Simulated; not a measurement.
Pa43+, configuration [Kr] 4d10 4f2 (the NIST ground configuration). All-electron calculation, scalar-relativistic Kohn-Sham, SCAN, spin-polarised, spherical densities, finite nucleus; open shells are filled with parallel spins first (spin-orbit coupling, left out, can overturn this in heavy ions); meta-GGA in the generalised Kohn-Sham scheme; Fermi nuclear charge, rms radius 5.6995 fm. Program: a radial shooting solver on a logarithmic mesh with Libxc functionals.

Unscreened Slater integrals over Kohn-Sham orbitals (eV). They are taken over the spin-up orbitals.

integral    value
F0(4f,4f)  80.612
F2(4f,4f)  43.263
F4(4f,4f)  28.384
F6(4f,4f)  20.819
F0(4f,4d)  76.592
F2(4f,4d)  38.199
F4(4f,4d)  24.817
G1(4f,4d)  38.718
G3(4f,4d)  26.904
G5(4f,4d)  19.829
F0(4f,4p)  76.770
F2(4f,4p)  38.786
G2(4f,4p)  30.528
G4(4f,4p)  22.501
F0(4f,4s)  79.110
G3(4f,4s)  28.055
F0(4d,4d)  74.435
F2(4d,4d)  37.947
F4(4d,4d)  25.834
F0(4d,4p)  74.505
F2(4d,4p)  38.184
G1(4d,4p)  47.587
G3(4d,4p)  30.456
F0(4d,4s)  76.426
G2(4d,4s)  38.172
F0(4p,4p)  74.779
F2(4p,4p)  38.946
F0(4p,4s)  76.669
G1(4p,4s)  51.448
F0(4s,4s)  78.799

Derived for the open shells (J is the average intra-shell exchange parameter used in DFT+U). 4f: F4/F2 = 0.656, F6/F2 = 0.481, J = (286 F2 + 195 F4 + 250 F6)/6435 = 3.592 eV.

The run behind this took 0.18 s of wall time on one thread (processor not recorded).
